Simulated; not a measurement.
Ga(CNMe)H3 (C2H6GaN). Charge 0, multiplicity 1. Geometry r2SCAN-D4/def2-SVP, basis def2-TZVP.

| run | HOMO (eV) | LUMO (eV) |
| --- | --- | --- |
| A | -9.77 | 1.42 |
| B | -10.41 | 2.77 |
| C | -7.39 | -0.82 |
| D | -6.09 | -1.70 |
| E | -8.75 | 0.33 |
| F | -9.60 | 1.32 |

Q: The runs used BLYP, CAM-B3LYP, HF, PBE0, ωB97M-V, ωB97X-V. Estimate which is which.

A: A ωB97X-V (range-separated); B HF (100 % exact exchange); C PBE0 (25 % exact exchange); D BLYP (0 % exact exchange); E CAM-B3LYP (range-separated); F ωB97M-V (range-separated). Exact exchange lowers occupied and raises empty levels; among semilocal functionals meta-GGAs tend to open the gap a little, and such runs are hard to tell apart. The gap grows from 4.39 eV (BLYP) to 13.18 eV (HF).

Timing: 6 timed runs behind this (inputs of 10 atoms) took 0.95 to 5.5 s of wall time each (median 2.2 s), on 4 threads of Arm Neoverse V2. The hosts were shared, and the program was a development build.
